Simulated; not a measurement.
Trial structure: [TiBr3]+ (intended: SMILES [Br][Ti+]([Br])[Br]), every atom displaced at random, sigma 0.20 A.

```xyz
4

Ti    -0.3817     0.5835     0.4810
Br    -1.5521    -1.5338    -0.3752
Br     0.2886     1.5522    -1.2250
Br     1.6451    -0.6020     1.1192
```
Charge +1, spin multiplicity 1.

Method: PBE0/def2-TZVP, restricted as run.

After 5 energy evaluations the energy has fallen by 1.36 eV and the intended bonds are there. The end point (C3v): minimum.

Final geometry:
Distances (Å): Ti1–Br2 2.255, Ti1–Br3 2.255, Ti1–Br4 2.255; angles (°): Br2–Ti1–Br3 112.0, Br2–Ti1–Br4 112.0, Br3–Ti1–Br4 112.0.

Bonds are judged by distance (1.2 times the sum of covalent radii, 1.32 for bridging hydrogen, 1.5 where pieces are held stiffly; atoms across a flat four-ring of two O, N, S or halogen bridges, and doubly bridged s-block atoms, are not joined).
